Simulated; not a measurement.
Db10+, 95 electrons, occupied as [Rn] 5f9. Calculated with a radial shooting solver on a logarithmic mesh with Libxc functionals: scalar-relativistic Kohn-Sham, PBE, spin-polarised, spherical densities, point nucleus; open shells are filled with parallel spins first (spin-orbit coupling, left out, can overturn this in heavy ions).

Radial electron density D(r) = 4 pi r^2 rho(r):

| r (bohr) | D(r) (e/bohr) | spin D(r) |
|---|---|---|
| 0.0005514 | 24.37 | -0.0000362 |
| 0.0007295 | 33.56 | -0.0000493 |
| 0.000973 | 46.02 | -0.0000665 |
| 0.001298 | 62.00 | -0.0000877 |
| 0.001717 | 80.97 | -0.000111 |
| 0.00229 | 103.3 | -0.000137 |
| 0.003055 | 126.4 | -0.000160 |
| 0.004042 | 146.0 | -0.000177 |
| 0.00539 | 158.5 | -0.000191 |
| 0.007132 | 159.0 | -0.000219 |
| 0.009513 | 148.5 | -0.000315 |
| 0.01269 | 137.3 | -0.000571 |
| 0.01679 | 142.5 | -0.00106 |
| 0.02239 | 173.5 | -0.00175 |
| 0.02963 | 208.7 | -0.00195 |
| 0.03951 | 210.1 | 0.00185 |
| 0.0527 | 178.2 | 0.0278 |
| 0.06973 | 176.9 | 0.143 |
| 0.093 | 210.5 | 0.532 |
| 0.124 | 186.2 | 1.39 |
| 0.1641 | 140.2 | 2.33 |
| 0.2189 | 158.8 | 2.12 |
| 0.2896 | 136.4 | 0.442 |
| 0.3863 | 71.88 | 0.524 |
| 0.5152 | 60.59 | 4.76 |
| 0.6817 | 49.24 | 7.90 |
| 0.9093 | 28.34 | 5.82 |
| 1.213 | 14.58 | 2.05 |
| 1.605 | 4.500 | 0.305 |
| 2.14 | 0.5056 | 0.00853 |
| 2.832 | 0.01664 | -0.000359 |

D(r) has 5 maxima, at r = 0.00628, 0.0345, 0.0992, 0.235, 0.511 bohr, and minima at 0.0137, 0.0614, 0.171, 0.479 bohr, inside which lie 1.79, 10.65, 30.27, 63.90 electrons.

The run behind this took 0.21 s of wall time on one thread (processor not recorded).
